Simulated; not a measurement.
The bohrium ion Bh+ inside a hard spherical wall (all orbitals vanish at R), configuration held at [Rn] 5f14 6d4 7s2 and not refilled when levels cross. Method: scalar-relativistic Kohn-Sham, PBE, spin-unpolarised, spherical densities, finite nucleus; Fermi nuclear charge, rms radius 5.97 fm (estimated from 0.836 A^(1/3) + 0.57 fm); computed with a radial shooting solver on a logarithmic mesh with Libxc functionals. Eigenvalues in eV, with the zero of energy where the potential of the charges vanishes at infinity; a dash marks a level that is unbound or too diffuse for the functional's potential to be trusted. A positive occupied level is held by the wall or, in an anion where self-interaction has pushed it up, behind a barrier. The pressure on the wall is -dE/dV.

R (bohr),E (hartree),kinetic (hartree),e(6p),e(5f),e(7s),e(6d),"e(7p, empty)","e(7d, empty)",pressure (GPa)
free,-41479.4904,52902.526,-53.205,-45.844,-14.957,-13.001,-7.042,-,0
20,-41479.4904,52902.526,-53.205,-45.844,-14.957,-13.001,-7.042,-,< 0.0001
15,-41479.4904,52902.526,-53.205,-45.844,-14.957,-13.001,-7.042,-,< 0.0001
8,-41479.4899,52902.533,-53.178,-45.816,-14.935,-12.978,-6.883,-0.278,0.0317
3,-41477.1684,52914.170,-39.305,-30.159,9.804,3.263,35.730,73.069,1130
2.5,-41473.2245,52931.733,-27.240,-16.915,40.669,20.298,80.280,132.14,4970
2,-41459.6548,52987.893,4.431,13.006,125.20,65.183,190.36,265.95,29100
1.5,-41399.6444,53211.533,118.52,94.935,399.77,216.96,518.15,634.97,258000

Time and hardware: 8 timed runs behind this took 0.16 to 0.2 s of wall time each (median 0.18 s), on one thread (processor not recorded).
